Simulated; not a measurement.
All-electron atom: neutral flerovium in [Rn] 5f14 6d10 7s2 7p2 (a chosen configuration; the ground configuration is not known). Calculated with a radial shooting solver on a logarithmic mesh with Libxc functionals: Dirac Kohn-Sham, LDA (Slater exchange, Perdew-Wang correlation), spin-unpolarised, spherical densities, finite nucleus; open shells fill j = l - 1/2 first; Fermi nuclear charge, rms radius 6.1 fm (estimated from 0.836 A^(1/3) + 0.57 fm).

Spin-orbit splittings of the eigenvalues, e(l+1/2) - e(l-1/2), with zeta = 2 splitting/(2l+1) and mean radii in bohr:

2p: occ. 6; splitting (eV) 12000; zeta (eV) 8000; <r> j=l-1/2 0.02993; <r> j=l+1/2 0.04370
3p: occ. 6; splitting (eV) 2910; zeta (eV) 1940; <r> j=l-1/2 0.09527; <r> j=l+1/2 0.1198
3d: occ. 10; splitting (eV) 485.7; zeta (eV) 194.3; <r> j=l-1/2 0.1020; <r> j=l+1/2 0.1086
4p: occ. 6; splitting (eV) 833.9; zeta (eV) 556.0; <r> j=l-1/2 0.2170; <r> j=l+1/2 0.2617
4d: occ. 10; splitting (eV) 132.0; zeta (eV) 52.79; <r> j=l-1/2 0.2528; <r> j=l+1/2 0.2645
4f: occ. 14; splitting (eV) 39.07; zeta (eV) 11.16; <r> j=l-1/2 0.2434; <r> j=l+1/2 0.2489
5p: occ. 6; splitting (eV) 242.9; zeta (eV) 161.9; <r> j=l-1/2 0.4433; <r> j=l+1/2 0.5303
5d: occ. 10; splitting (eV) 33.92; zeta (eV) 13.57; <r> j=l-1/2 0.5584; <r> j=l+1/2 0.5839
5f: occ. 14; splitting (eV) 7.387; zeta (eV) 2.111; <r> j=l-1/2 0.6668; <r> j=l+1/2 0.6827
6p: occ. 6; splitting (eV) 52.82; zeta (eV) 35.21; <r> j=l-1/2 0.9392; <r> j=l+1/2 1.167
6d: occ. 10; splitting (eV) 4.300; zeta (eV) 1.720; <r> j=l-1/2 1.496; <r> j=l+1/2 1.618
7p: occ. 2; splitting (eV) 3.607; zeta (eV) 2.404; <r> j=l-1/2 2.805; <r> j=l+1/2 4.239

Cost: the run behind this took 0.28 s on one thread (processor not recorded).
